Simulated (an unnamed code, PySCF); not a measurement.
4,5-dihydro-1,3-oxazol-2-ylsilane (C₃H₇NOSi), SMILES C1OC(=NC1)[SiH3].

Geometry optimised at r2SCAN-D4/def2-SVP. Other conformers were not sampled.

Vertical ionisation energy (IE) and electron affinity (EA) in eV. Rows of orbital energies are one-electron estimates. Where ΔSCF, EOM or ADC give a negative EA the extra electron is unbound and the value depends on the basis.

```csv
level,IE,EA
"−ε(HOMO), −ε(LUMO), r2SCAN/def2-TZVP (PySCF)",?,?
"−ε(HOMO), −ε(LUMO), PBE/def2-TZVP (PySCF)",5.96,1.30
"ΔSCF, ωB97X-V/def2-SVPD (unnamed code), final states of multiplicity 2 and 2",9.52,-1.61
"ΔSCF, PBE/def2-SVPD (unnamed code), final states of multiplicity 2 and 2",9.13,-1.25
```

Problem. What belongs in the gaps? (An estimate is asked for; the answer gives what the named calculation found.)

Solution. 
- −ε(HOMO), −ε(LUMO), r2SCAN/def2-TZVP (PySCF), IE: 6.20
- −ε(HOMO), −ε(LUMO), r2SCAN/def2-TZVP (PySCF), EA: 1.12

Problem. What vertical singlet–triplet gap does ΔSCF give with ωB97X-V/def2-SVPD (unnamed code) and with PBE/def2-SVPD (unnamed code)? (An estimate is asked for; the answer gives what the named calculation found.)

Solution. 4.48 and 4.26 eV (triplet above singlet where positive).
